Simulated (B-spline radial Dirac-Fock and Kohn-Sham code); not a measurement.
**How the binding energies of U⁷⁹⁺ add up**

System: the U⁷⁹⁺ ion, [Ne] 3s2 3p1; nuclear rms radius 5.8571 fm (A = 238).

Input file task.json (cfg lists n, l and occupation; rrms is the nuclear radius in fm):

```json
{"items": [{
  "Z": 92,
  "q": 79,
  "cfg": [[1, 0, 2], [2, 0, 2], [2, 1, 6], [3, 0, 2], [3, 1, 1]],
  "A": 238,
  "rrms": 5.8571,
  "do": ["binding"]
}]}
```

Run with: `python xray_run.py task.json out`

These are calculated numbers from a radial atomic solver; the model is Dirac-Fock ΔSCF + Breit + QED. Electron correlation is not included. Energies are counted from the vacuum level.

All terms are in eV, carry their sign (relaxation lowers the binding energy) and add up to the binding energy; ⟨r⟩ is the mean radius of the orbital in the initial state.

| subshell | −ε (Koopmans) | relaxation | Gaunt | retardation | self-energy | vacuum polarisation | binding energy | ⟨r⟩ (bohr) |
| --- | --- | --- | --- | --- | --- | --- | --- | --- |
| K | 124209.2 | -32.64 | -511.10 | 44.91 | -342.45 | 85.34 | 123453.3 | 0.014 |
| L1 | 29289.2 | -5.18 | -60.63 | 4.23 | -57.69 | 13.79 | 29183.7 | 0.056 |
| L2 | 28567.3 | -8.10 | -102.49 | 8.29 | -5.66 | 1.67 | 28461.0 | 0.045 |
| L3 | 24633.1 | -5.29 | -62.47 | 14.82 | -5.92 | -0.35 | 24573.9 | 0.055 |
| M1 | 11852.8 | -0.44 | -16.19 | 1.78 | -15.80 | 3.73 | 11825.9 | 0.137 |
| M2,3 | 10916.4 | -0.42 | -19.49 | 4.13 | -2.16 | 0.12 | 10898.6 | 0.142 |

For the deepest level, K (1s), the Breit terms make up -0.378 % of the binding energy, QED -0.208 % and orbital relaxation -0.026 %.

Spin-orbit splittings: 2p 3887.1 eV.

Going to the tabulated ground configuration of the next ion removes an electron from M2,3 (3p), computed at 10898.6 eV. NIST lists 11600 ± 140 eV as the ionisation energy of this species (theoretical), +701.44 eV from the computed value. Where a p, d or f shell is open in either ion the computed value averages over both j values and all terms, while the table refers to the lowest levels; that difference holds spin-orbit splitting (largest in heavy or highly charged ions), term energies where several electrons share open shells, and correlation, and it can reach 10 % or more.
